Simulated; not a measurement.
Species: Bh I. Configuration: [Rn] 5f14 6d5.5 7s1.5 (fractional occupations, a model configuration).

All-electron calculation, Dirac Kohn-Sham, PBE, spin-unpolarised, spherical densities, finite nucleus; open shells fill j = l - 1/2 first; Fermi nuclear charge, rms radius 5.97 fm (estimated from 0.836 A^(1/3) + 0.57 fm). Program: a radial shooting solver on a logarithmic mesh with Libxc functionals.

Energy parts (hartree):
| part | energy |
|---|---|
| total | -41792.7087 |
| kinetic | 56862.3882 |
| electron-nucleus | -113164.1032 |
| Hartree | 15149.7670 |
| exchange-correlation | -640.7606 |

Orbitals (lengths in bohr, moments of r in powers of bohr; <r^-3> diverges for s and p1/2; r(max) is where P^2 peaks; r(90%) holds 90 % of the orbital's charge):
| orbital | occ. | eigenvalue (hartree) | <r^2> | r(max) | r(90%) | <r^-3> |
|---|---|---|---|---|---|---|
| 1s1/2 | 2 | -6219.652 | 0.0001652 | 0.005945 | 0.0202 | - |
| 2s1/2 | 2 | -1235.933 | 0.002367 | 0.03779 | 0.0706 | - |
| 2p1/2 | 2 | -1201.382 | 0.001554 | 0.02538 | 0.0600 | - |
| 2p3/2 | 4 | -893.0395 | 0.002704 | 0.03652 | 0.0767 | 62090 |
| 3s1/2 | 2 | -326.5222 | 0.01551 | 0.1081 | 0.172 | - |
| 3p1/2 | 2 | -309.9066 | 0.01364 | 0.09875 | 0.164 | - |
| 3p3/2 | 4 | -236.1462 | 0.01962 | 0.1204 | 0.195 | 16500 |
| 3d3/2 | 4 | -210.0905 | 0.01443 | 0.09142 | 0.173 | 2980 |
| 3d5/2 | 6 | -196.7762 | 0.01597 | 0.09685 | 0.181 | 2063 |
| 4s1/2 | 2 | -90.52138 | 0.07005 | 0.2393 | 0.357 | - |
| 4p1/2 | 2 | -82.53556 | 0.06836 | 0.2338 | 0.355 | - |
| 4p3/2 | 4 | -61.91783 | 0.09293 | 0.2739 | 0.412 | 4727 |
| 4d3/2 | 4 | -49.42739 | 0.08905 | 0.2601 | 0.411 | 827.3 |
| 4d5/2 | 6 | -45.94097 | 0.09623 | 0.2707 | 0.426 | 553.5 |
| 4f5/2 | 6 | -29.50414 | 0.08406 | 0.2230 | 0.412 | 148.0 |
| 4f7/2 | 8 | -28.49919 | 0.08727 | 0.2275 | 0.419 | 135.2 |
| 5s1/2 | 2 | -22.12608 | 0.2769 | 0.4805 | 0.700 | - |
| 5p1/2 | 2 | -18.66396 | 0.2902 | 0.4868 | 0.721 | - |
| 5p3/2 | 4 | -12.99908 | 0.3935 | 0.5641 | 0.839 | 1290 |
| 5d3/2 | 4 | -7.94678 | 0.4568 | 0.5883 | 0.917 | 199.5 |
| 5d5/2 | 6 | -7.12609 | 0.4961 | 0.6112 | 0.956 | 130.5 |
| 5f5/2 | 6 | -1.34154 | 0.7993 | 0.6806 | 1.26 | 23.04 |
| 5f7/2 | 8 | -1.19164 | 0.8454 | 0.6946 | 1.30 | 20.52 |
| 6s1/2 | 2 | -3.50150 | 1.247 | 0.9785 | 1.50 | - |
| 6p1/2 | 2 | -2.36049 | 1.482 | 1.040 | 1.65 | - |
| 6p3/2 | 4 | -1.35117 | 2.238 | 1.248 | 2.04 | 210.5 |
| 6d3/2 | 4 | -0.17319 | 5.559 | 1.618 | 3.39 | 14.94 |
| 6d5/2 | 1.5 | -0.11642 | 6.994 | 1.739 | 3.84 | 8.440 |
| 7s1/2 | 1.5 | -0.25289 | 9.821 | 2.470 | 4.34 | - |

The highest occupied level is 6d5/2 at -3.168 eV. The electron density at the nucleus is 2.244e+07 e/bohr^3. Summed over all electrons, <r^2> = 84.03 bohr^2, which gives a Langevin (diamagnetic) susceptibility term of -66.6 x 10^-6 cm^3/mol. The density falls to 0.001 e/bohr^3 at r = 4.71 bohr.

The calculation behind this took 0.23 s of wall time on one thread (processor not recorded).
